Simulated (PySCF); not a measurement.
Input of a run (PBE0-D3(BJ)/def2-SVP geometry optimisation, gas phase, def2 core potentials past Kr (PySCF 2.14.0)), started from GFN2-xTB:
```
{"job": {"xc": "PBE0", "basis": "def2-SVP", "d3": "d3bj", "grid": 1, "maxiter": 30, "shake": 0.03, "kind": "geom"}, "charge": -1, "multiplicity": 2}
Mo     0.068610    -0.069620    -1.247280
N     -0.017340    -0.014930     0.463980
C     -0.070470    -0.016470     1.846900
H     -0.931580     0.142050     2.237710
H      0.360870    -0.987440     2.220600
H      0.612010     0.811490     2.257100
Cl     2.311230     0.007520    -1.946570
Cl     0.051800     2.291380    -1.976340
Cl    -2.269400     0.022640    -1.901420
Cl     0.008910    -2.263360    -1.950260
```

Output (energies in Eh, forces in Eh/bohr):
```
step   0  E = -2002.59187041  max force = 0.157321
step   1  E = -2002.61689828  max force = 0.017738
step   2  E = -2002.61779792  max force = 0.009386
step   3  E = -2002.61808660  max force = 0.001752
step   4  E = -2002.61816081  max force = 0.001438
step   5  E = -2002.61819956  max force = 0.000481
step   6  E = -2002.61821041  max force = 0.000773
step   7  E = -2002.61778684  max force = 0.007321
step   8  E = -2002.61812828  max force = 0.004089
step   9  E = -2002.61804617  max force = 0.005455
step  10  E = -2002.61814236  max force = 0.004037
step  11  E = -2002.61821232  max force = 0.002091
step  12  E = -2002.61825362  max force = 0.001229
step  13  E = -2002.61827501  max force = 0.000619
step  14  E = -2002.61827427  max force = 0.000575
step  15  E = -2002.61827266  max force = 0.000479
step  16  E = -2002.61827384  max force = 0.000460
optimisation converged
```

**Question.** Summarise the run.

**Answer.** The energy falls by 0.718 eV over 17 energy and gradient evaluations, the largest force component goes from 0.1573 to 4.6e-04 Eh/bohr, and the atoms move by 0.089 Å rms after alignment. The bond that changes most is C3–H4 (ends: carbon bonded to N and 3 H; hydrogen on carbon), which lengthens by 0.146 Å. Bonds longer at the end by more than 0.005 Å: 4 of 9; shorter: 5. Among the angles that change most is Cl8–Mo1–Cl10, from 145.0° to 152.1°. The energy rose by more than 1e-6 Eh at steps 7, 9 and 15. The first step brought 95 % of the lowering.

**Question.** What are the final bond lengths?

**Answer.** Mo1–N2 1.682 Å, Mo1–Cl7 2.381 Å, Mo1–Cl8 2.376 Å, Mo1–Cl9 2.374 Å, Mo1–Cl10 2.380 Å, N2–C3 1.404 Å, C3–H4 1.105 Å, C3–H5 1.104 Å, C3–H6 1.104 Å. Numbering counts from 1 in the input's order; the species is [Mo(NMe)Cl4]-, `C[N]=[Mo-]([Cl])([Cl])([Cl])[Cl]` [radical].

The run used 146 basis functions and 133 SCF cycles in all. Hardware: one thread, Arm Neoverse V1 (aarch64) (shared host). Cost: 7.7 min wall, 0.73 GiB resident at most.

Whether it is a minimum is left open (no frequencies). ⟨S²⟩ = 0.762 (exact for a doublet: 0.75). The geometry's basis has no diffuse functions, a weakness for an anion.
